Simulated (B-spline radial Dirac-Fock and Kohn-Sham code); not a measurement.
Elastic scattering of 59.9 keV positrons by the free rutherfordium atom

Calculated with a radial atomic solver, using relativistic (Dirac) partial waves in the static field of the Dirac-Fock atom, without polarisation or absorption potentials.

Input of the calculation (task.json; shells as n, l, electrons):

```json
{"items": [{
  "Z": 104,
  "q": 0,
  "cfg": [[1, 0, 2], [2, 0, 2], [2, 1, 6], [3, 0, 2], [3, 1, 6], [3, 2, 10], [4, 0, 2], [4, 1, 6], [4, 2, 10], [4, 3, 14], [5, 0, 2], [5, 1, 6], [5, 2, 10], [5, 3, 14], [6, 0, 2], [6, 1, 6], [6, 2, 2], [7, 0, 2]],
  "A": 267,
  "rrms": 5.9532,
  "do": "elastic",
  "energies": [[59900.0, 1]],
  "theta": [5, 10, 15, 20, 25, 30, 35, 40, 45, 50, 55, 60, 65, 70, 75, 80, 85, 90, 95, 100, 105, 110, 115, 120, 125, 130, 135, 140, 145, 150, 155, 160, 165, 170, 175]
}]}
```

Command: `python xray2_run.py task.json out`

```
θ (°)  dσ/dΩ (a₀²/sr)  Sherman function
    5            5.85             0.000
   10           0.655             0.001
   15           0.171             0.001
   20          0.0664             0.002
   25          0.0311             0.003
   30          0.0164             0.003
   35         0.00951             0.004
   40         0.00593             0.005
   45         0.00391             0.006
   50         0.00271             0.006
   55         0.00194             0.007
   60         0.00144             0.007
   65         0.00110             0.008
   70        0.000853             0.008
   75        0.000678             0.009
   80        0.000550             0.009
   85        0.000453             0.009
   90        0.000379             0.009
   95        0.000321             0.009
  100        0.000276             0.009
  105        0.000241             0.009
  110        0.000212             0.009
  115        0.000189             0.009
  120        0.000170             0.008
  125        0.000155             0.008
  130        0.000142             0.007
  135        0.000131             0.007
  140        0.000123             0.006
  145        0.000116             0.006
  150        0.000110             0.005
  155        0.000105             0.004
  160        0.000102             0.003
  165        9.91e-05             0.003
  170        9.72e-05             0.002
  175        9.61e-05             0.001
```

The total elastic cross section is 1.41 a₀², the first transport cross section 0.0108 a₀² and the second, weighted with (3/2) sin²θ, 0.0256 a₀². The mean deflection is ⟨1 − cos θ⟩ = 0.00763, and 0.085 % of the collisions scatter beyond 90°.
